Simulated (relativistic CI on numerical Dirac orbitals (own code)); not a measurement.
# Sensitivity of the levels of Es⁺ to α and to the nuclear radius

Computed by Dirac-Coulomb-Breit CI, separate exchange-only KLI orbitals for each configuration, valence Slater integrals scaled by 0.85, P86 correlation energy added to each configuration, derivatives by finite differences, QED left out (own radial code, finite nucleus).

CI space (outside the closed core [Rn]): 5f11 7s, 5f10 7s2, 5f12, 5f11 7p, 5f11 6d, 5f10 8s2. The list is cut by size and lacks configurations that can hold low levels.

With x = (α/α₀)² − 1 an excitation energy changes as ω = ω₀ + qx; K = 2q/ω₀ is the relative enhancement. Terms are leading LS components, so labels can repeat. The field-shift factor is F = δν/δ⟨r²⟩ for the transition from the lowest level.

Lowest level 5f11 7s 5I°_8.

```
        Level  ω₀ (cm⁻¹)  q (cm⁻¹)       K  F (GHz/fm²)
5f11 7s 3I°_7     1372.1      1479    2.16         -5.3
5f10 7s2 5I_8     5651.8   -103000   -36.4          262
5f11 7s 3G°_5     8878.3     -2097  -0.472         1.11
5f11 7s 3F°_4     9561.7     -1153  -0.241        -1.61
5f11 7s 3H°_6    10277.7     789.4   0.154         1.92
5f11 7s 1H°_5    10978.4      1279   0.233       -0.534
5f11 7s 5I°_7    11138.2      9003    1.62         3.15
5f11 7s 3I°_6    11854.7      8943    1.51         0.25
5f11 7s 3P°_2    13768.4     -2221  -0.323         2.27
5f11 7s 3D°_1    14321.3     -1959  -0.274       0.0708
5f10 7s2 5I_7    16295.2    -93620   -11.5          267
5f10 7s2 3G_5    17098.3   -105000   -12.3          264
5f11 7s 5I°_4    18231.9      8997   0.987         4.82
```

Correlation outside the listed configurations is missing or only estimated: errors of thousands of cm⁻¹ between configurations and terms are usual at this charge. Rates and lifetimes follow the computed energies and can be off by large factors. The fine structure of a lone outer electron comes out too small, for d and f at times inverted, and misplaced configurations move strength between like terms.
